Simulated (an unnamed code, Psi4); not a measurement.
Input for Psi4:
```
memory 2 GB

molecule {
-1 1
  C    -0.08006124   -0.81117984   -0.86736060
  S    -0.01910505   -0.02765062    0.83476936
  C    -0.01840078    0.66796604   -0.83271756
  H     0.96693948   -1.19518896   -1.04221518
  H     0.86871850    1.27326695   -1.08423864
  H    -0.93920506    1.22361479   -1.02938693
}

set basis cc-pvdz
set scf_type pk
set puream true
set d_convergence 1e-8
set dft_radial_points 99
set dft_spherical_points 590

energy('r2scan')
print_variables()
```

Problem. Write the same job for the unnamed code.

Solution. Several could match; the one computed here: 
Unnamed-code input:
```yaml
crystal:
  periodic: [false, false, false]
  atoms:
    - {symbol: C, position_ang: [-0.08006124, -0.81117984, -0.86736060]}
    - {symbol: S, position_ang: [-0.01910505, -0.02765062, 0.83476936]}
    - {symbol: C, position_ang: [-0.01840078, 0.66796604, -0.83271756]}
    - {symbol: H, position_ang: [0.96693948, -1.19518896, -1.04221518]}
    - {symbol: H, position_ang: [0.86871850, 1.27326695, -1.08423864]}
    - {symbol: H, position_ang: [-0.93920506, 1.22361479, -1.02938693]}
basis:
  gaussian:
    orbitals: cc-pVDZ
hamiltonian:
  xc: r2scan
total_charge: -1
accuracy: high
```

Both were run: Psi4 gave -476.056179 Eh and the unnamed code -476.056154 Eh, 0.025 mEh apart.
